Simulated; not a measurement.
Z-matrix (Å, degrees):
```
C
N 1 1.3036
H 2 1.0162 1 120.75
H 2 1.0331 3 114.77 1 -179.95
C 1 1.4891 2 111.79 3 -179.95
H 5 1.1026 1 108.80 2 -123.09
H 5 1.1026 6 104.89 1 116.29
H 5 1.1150 6 108.78 7 116.25
```
Charge 0, multiplicity 1.

The numbers are results of frozen-core CCSD(T)/cc-pVTZ // PBE0-D4/def2-SVP, not measurements.

- HF energy: -133.07553 Ha
- MP2 correlation energy: -0.53530 Ha

### Question
Estimate the CCSD correlation energy, the (T) correction, the total energy and the T1 diagnostic.

### Answer

* **CCSD correlation energy**: -0.56625 Ha
* **(T) correction**: -0.02349 Ha
* **CCSD(T) total energy**: -133.66527 Ha
* **T1 diagnostic**: 0.015
